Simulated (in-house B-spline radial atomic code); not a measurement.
Orbital energies and mean radii along the 48-electron series, configuration 1s2 2s2 2p6 3s2 3p6 3d10 4s2 4p6 4d10 4f5/2(2). The effective charge is n√(-2ε), a non-relativistic measure. Computed with a radial B-spline atomic code at the basis-set limit: Dirac-Hartree-Fock, jj configuration that fills j = l - 1/2 first, finite nuclei.

```csv
ion,Z,energy of 4d5/2 (Eh),mean radius of 4d5/2 (bohr),energy of 3d3/2 (Eh),mean radius of 3d3/2 (bohr),effective charge of 4d5/2
Hg32+,80,-52.796,0.40547,-133.32,0.16117,41.103
Tl33+,81,-55.505,0.39745,-138.96,0.15852,42.145
Pb34+,82,?,?,?,?,?
Bi35+,83,-61.114,0.38233,-150.61,0.15345,44.223
Po36+,84,-64.014,0.37519,-156.62,0.15103,45.26
At37+,85,-66.978,0.36833,-162.75,0.14867,46.296
Rn38+,86,-70.006,0.36171,-169,0.14638,47.331
Fr39+,87,-73.098,0.35532,-175.37,0.14416,48.365
Ra40+,88,-76.253,0.34916,-181.86,0.14199,49.397
Ac41+,89,-79.472,0.3432,-188.48,0.13988,50.429
Th42+,90,?,?,?,?,?
Pa43+,91,?,?,?,?,?
U44+,92,-89.512,0.3265,-209.06,0.13388,53.52
Np45+,93,-92.987,0.32129,-216.17,0.13198,54.549
Pu46+,94,-96.525,0.31624,-223.4,0.13013,55.577
Am47+,95,-100.13,0.31135,-230.76,0.12832,56.604
Cm48+,96,-103.79,0.3066,-238.24,0.12655,57.631
Bk49+,97,-107.52,0.302,-245.85,0.12483,58.658
```

Task: Fill in the row of Pb34+.

Result: energy of 4d5/2 (Eh): -58.278; mean radius of 4d5/2 (bohr): 0.38974; energy of 3d3/2 (Eh): -144.73; mean radius of 3d3/2 (bohr): 0.15595; effective charge of 4d5/2: 43.184.

Task: Fill in the row of Th42+.

Result: energy of 4d5/2 (Eh): -82.755; mean radius of 4d5/2 (bohr): 0.33745; energy of 3d3/2 (Eh): -195.21; mean radius of 3d3/2 (bohr): 0.13783; effective charge of 4d5/2: 51.46.

Task: Fill in the row of Pa43+.

Result: energy of 4d5/2 (Eh): -86.102; mean radius of 4d5/2 (bohr): 0.33189; energy of 3d3/2 (Eh): -202.08; mean radius of 3d3/2 (bohr): 0.13583; effective charge of 4d5/2: 52.491.

Task: How does the screening of 4d5/2 change?

Result: Z less the effective charge goes from 38.90 at Z = 80 to 38.34 at Z = 97; as the effective charge is taken from the energy by the non-relativistic formula, relativistic binding enters this too.

Time and hardware: 18 timed runs behind this needed 0.43 to 0.91 s of wall time each (median 0.69 s), on one thread (processor not recorded).
